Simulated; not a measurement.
Reactions of BH₈NSSi₂, SMILES `BN[SiH]([SiH3])S`.

Isolated molecules relaxed with PBE0-D4/def2-TZVP; ΔE leaves out vibrations. CCSD(T)/CBS adds triple-zeta CCSD(T) − MP2 to the extrapolated MP2 energy (def2 sets, frozen cores). This one scheme is used for every species. DFT in def2-TZVPP. For Ge outer-core shells are correlated without core-valence functions, which leaves a few kJ/mol of doubt a bond. Scalar relativity is left out up to krypton. One conformer a species, not always the lowest.

| reaction | r2SCAN-D4 (kJ/mol) | PBE-D4 (kJ/mol) | MP2/CBS(def2) (kJ/mol) | CCSD(T)/CBS(def2) (kJ/mol) |
| --- | --- | --- | --- | --- |
| `BN[SiH]([SiH3])S` + `O[SiH]([SiH3])Cl` → `BO[SiH]([SiH3])Cl` + `N[SiH]([SiH3])S` | 13 | 17 | 13 | 12 |
| `BN[SiH]([SiH3])S` + `[OH][GeH2][F]` → `B[O][GeH2][F]` + `N[SiH]([SiH3])S` | 7 | 11 | 8 | 7 |
| `BN[SiH]([SiH3])S` + H₂O → `BO` + `N[SiH]([SiH3])S` | -1 | 2 | 7 | 5 |
| `BN[SiH]([SiH3])S` + `N=C=N` → `BN=C=N` + `N[SiH]([SiH3])S` | 24 | 24 | 27 | 30 |
| `BN[SiH]([SiH3])S` + `C=C([SiH3])S` → `BSC(=C)[SiH3]` + `N[SiH]([SiH3])S` | 34 | 32 | 35 | 36 |
| `BN[SiH]([SiH3])S` + `CF` → `FC[SiH]([SiH3])S` + `BN` | 65 | 59 | 75 | 71 |
| `BN[SiH]([SiH3])S` + `[OH][Al]([Cl])[Cl]` → `B[O][Al]([Cl])[Cl]` + `N[SiH]([SiH3])S` | 8 | 14 | 11 | 9 |

Largest T1 diagnostic: 0.017, for `N=C=N`.

Wall times of runs on species here (3 to 13 atoms): PBE-D4/def2-TZVPP single point (17 runs), 0.25 to 4.1 s each on 2 to 4 threads; CCSD(T)/def2-TZVPP single point (17 runs), 0.3 s to 4.2 min each on 2 to 4 threads, plus one NVIDIA H100 GPU for one of the runs. They ran on various AMD EPYC, Arm Neoverse and Intel Xeon processors (where recorded). Some hosts and some GPUs were shared, and the program was a development build.
